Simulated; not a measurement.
Values are calculated unless marked as measured or tabulated.
Question: The table gives one normalised radial function P(r) = r R(r) of Ds in [Rn] 5f14 6d9 7s0.75 7p0.25 (r in bohr). Code: a radial shooting solver on a logarithmic mesh with Libxc functionals. Model: scalar-relativistic Kohn-Sham, OLYP, spin-unpolarised, spherical densities, finite nucleus; Fermi nuclear charge, rms radius 6.05 fm (estimated from 0.836 A^(1/3) + 0.57 fm).

| r | P |
|---|---|
| 0.000542 | 0.1028 |
| 0.0007646 | 0.1229 |
| 0.00107 | 0.1437 |
| 0.001509 | 0.1647 |
| 0.002112 | 0.1817 |
| 0.002955 | 0.1904 |
| 0.004168 | 0.1828 |
| 0.005833 | 0.1493 |
| 0.008228 | 0.0782 |
| 0.01151 | -0.0299 |
| 0.01624 | -0.1622 |
| 0.02273 | -0.2591 |
| 0.03206 | -0.2349 |
| 0.04486 | -0.0269 |
| 0.06277 | 0.2733 |
| 0.08855 | 0.3505 |
| 0.1239 | -0.0452 |
| 0.1748 | -0.4996 |
| 0.2446 | -0.1655 |
| 0.345 | 0.6340 |
| 0.4828 | 0.4011 |
| 0.681 | -0.7869 |
| 0.9529 | -1.2390 |
| 1.333 | -0.7355 |
| 1.881 | -0.2027 |
| 2.632 | -0.0262 |
| 3.713 | -0.0012 |
| 5.195 | 0.0000 |
| 7.329 | 0.0000 |
| 10.26 | 0.0000 |
| 14.47 | 0.0000 |
| 20.24 | 0.0000 |

Which n and l does it have? It may be an empty orbital.

Answer: n = 6, l = 0: the number of nodes gives n - l - 1 = 5, the rise at small r (about r^(l+1), flatter next to the nucleus through relativity) gives l, and the extent must fit the shell. The curve is that of 6s. 6s: eigenvalue -119.03 eV, 5 radial nodes at r = 0.0106, 0.0463, 0.121, 0.262, 0.546 bohr, <r> = 0.974 bohr, 90 % of the charge inside 1.37 bohr.

The run behind this took 0.22 s of wall time on one thread (processor not recorded).
